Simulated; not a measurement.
Results at the PBE0-D4/def2-TZVP geometry: HOMO–LUMO gap (B3LYP/def2-TZVPP) 5.17 eV; LUMO energy (PBE0/def2-TZVPP) -2.44 eV; HOMO–LUMO gap (ωB97M-V/def2-TZVPP) 9.67 eV.

Which molecule gave them?
A. `B[SiH2]CCl`
B. `BC([SiH3])Cl`
C. `[F][In]1[CH2][CH2]1`
D. `B[SiH](C)Cl`

D. The others give `[F][In]1[CH2][CH2]1`: 3.00, -2.03, 7.44; `BC([SiH3])Cl`: 5.79, -1.80, 10.39; `B[SiH2]CCl`: 6.41, -0.97, 10.82.

B3LYP here is the variant with VWN-RPA as its local correlation; programs differ in this.

Wall times of runs on species here: PBE0-D4/def2-TZVP vibrational analysis (4 runs), 2.1 to 4.4 min each. They ran on 2 threads of Arm Neoverse V2 or Intel Xeon Platinum 8259CL. Shared hosts; development build.
